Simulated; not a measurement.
The structure below was handed to an optimiser as a first guess. [Al(OH)4]− (intended: SMILES [OH][Al-]([OH])([OH])[OH]), flat 2D drawing taken as the geometry.

```xyz
9

Al     0.0001     0.2577     0.0000
O      1.2372     1.4948     0.0000
H      2.1522     1.2497     0.0000
O     -1.2370    -0.9794     0.0000
H     -0.9919    -1.8938     0.0000
O     -1.2370     1.4948     0.0000
H     -2.1531     1.2493     0.0000
O      1.2372    -0.9794     0.0000
H      0.9922    -1.8939     0.0000
```
Charge -1, spin multiplicity 1.

The numbers are results of PBE0/def2-TZVPD, restricted, not measurements.

After 7 energy evaluations the energy has fallen by 25.83 kJ/mol and the intended bonds are there. The end point (C2v): first-order saddle, 164i cm⁻¹. The lowest imaginary mode moves mainly H5, H9, O6, O2, O8. The symmetry of the start probably held the run here.
Followed downhill from there, the structure relaxes by a further 136.0 kJ/mol and now the bonds are those of the previous point (now against before: Al–O 1.77 against 1.78/1.83 Å; sorted bond angles differing by up to 62°). The end point (S4): minimum.

Final geometry:
Bonds (Å): Al1–O2 1.772, Al1–O4 1.772, Al1–O6 1.772, Al1–O8 1.772, O2–H3 0.957, O4–H5 0.957, O6–H7 0.957, O8–H9 0.957; angles (°): O2–Al1–O4 105.9, O2–Al1–O6 117.0, O2–Al1–O8 105.8, O4–Al1–O6 105.8, O4–Al1–O8 117.0, O6–Al1–O8 105.9, Al1–O2–H3 111.8, Al1–O4–H5 111.9, Al1–O6–H7 111.8, Al1–O8–H9 111.9.

Bonds are judged by distance (1.2 times the sum of covalent radii, 1.32 for bridging hydrogen, 1.5 where pieces are held stiffly; atoms across a flat four-ring of two O, N, S or halogen bridges, and doubly bridged s-block atoms, are not joined).
